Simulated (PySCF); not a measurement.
# furfural: calculation and literature

Molfile (atoms numbered from 1):
```
C5H4O2
     RDKit          3D

 11 11  0  0  0  0  0  0  0  0999 V2000
   -2.9772    1.0494    0.2900 O   0  0  0  0  0  0  0  0  0  0  0  0
   -2.3071    0.0644    0.0934 C   0  0  0  0  0  0  0  0  0  0  0  0
   -0.8524    0.0786    0.0223 C   0  0  0  0  0  0  0  0  0  0  0  0
    0.0690    1.0897    0.1430 C   0  0  0  0  0  0  0  0  0  0  0  0
    1.3420    0.4842   -0.0240 C   0  0  0  0  0  0  0  0  0  0  0  0
    1.0964   -0.8473   -0.2328 C   0  0  0  0  0  0  0  0  0  0  0  0
   -0.2172   -1.0982   -0.2061 O   0  0  0  0  0  0  0  0  0  0  0  0
   -2.7592   -0.9488   -0.0526 H   0  0  0  0  0  0  0  0  0  0  0  0
   -0.1668    2.1348    0.3296 H   0  0  0  0  0  0  0  0  0  0  0  0
    2.3174    0.9649    0.0054 H   0  0  0  0  0  0  0  0  0  0  0  0
    1.7471   -1.7007   -0.4090 H   0  0  0  0  0  0  0  0  0  0  0  0
  1  2  2  0
  2  3  1  0
  3  4  2  0
  4  5  1  0
  5  6  2  0
  6  7  1  0
  7  3  1  0
  2  8  1  0
  4  9  1  0
  5 10  1  0
  6 11  1  0
M  END
```

Published estimates (parent shift plus substituent increments) and measurements: δ $^{1}$H H11 7.73; H9 7.30; H10 6.63 ppm (estimated from measurements, as parent shift plus tabulated substituent increment; solution, not stated per compound (mostly CDCl3 or CCl4); Pretsch, Buehlmann, Badertscher, Structure Determination of Organic Compounds, 4th ed. (2009)).
δ $^{17}$O O1 530.7; O7 238.1 ppm (measured; liquid, neat, 295 K; 17O NMR survey of organic solvents and oxofluorinated compounds, PMC5915748).

Non-relativistic, isolated molecule, single conformer. Structure optimised with PBE0-D3(BJ)/def2-SVP; shieldings: GIAO PBE0/pcSseg-1; PySCF.

(1) Set the calculated values beside the experiment.

(2) How far are the unscaled $^{1}$H shifts from the references?

Answers

(1) 
Reference values: estimated from measurements, as parent shift plus tabulated substituent increment (solution, not stated per compound (mostly CDCl3 or CCl4); Pretsch, Buehlmann, Badertscher, Structure Determination of Organic Compounds, 4th ed. (2009)).
```
atoms   quantity  reference  computed  computed, scaled
  H11  δ $^{1}$H       7.73      7.50              7.33
   H9  δ $^{1}$H       7.30      7.52              7.35
  H10  δ $^{1}$H       6.63      6.75              6.61
```

Reference values: measured (liquid, neat, 295 K; 17O NMR survey of organic solvents and oxofluorinated compounds, PMC5915748).
| atoms | quantity | reference | computed | computed, scaled |
| --- | --- | --- | --- | --- |
| O1 | δ $^{17}$O vs D2O (external) | 530.7 | – | 540.8 |
| O7 | δ $^{17}$O vs D2O (external) | 238.1 | – | 241.0 |

Computed shifts are σ(ref) − σ with the named reference compound (TMS for H and C) calculated as an isolated molecule at the same level. The measured values may be among those fitted. Expected solution values come from regression of measured δ (H and C: mostly CDCl3, vs TMS) on computed σ: $^{1}$H (scatter 0.21 ppm rms, 0.22 ppm with the 3 outliers that the fit left out); $^{17}$O (scatter 13.5 ppm rms, 14.3 ppm with the 1 outlier that the fit left out vs liquid water, solution or neat liquid). Occasional misses reach two or three times the rms, and more in compound classes unlike the fitted ones.

(2) Mean signed difference +0.04 ppm, mean absolute 0.19 ppm over 3 comparisons; the largest is -0.23 ppm at H11 (hydrogen on an aromatic CH next to the ring oxygen).

Cost: the PBE0/pcSseg-1 NMR shielding run behind this (11 atoms in its input) needed 11 s on one thread (processor not recorded).
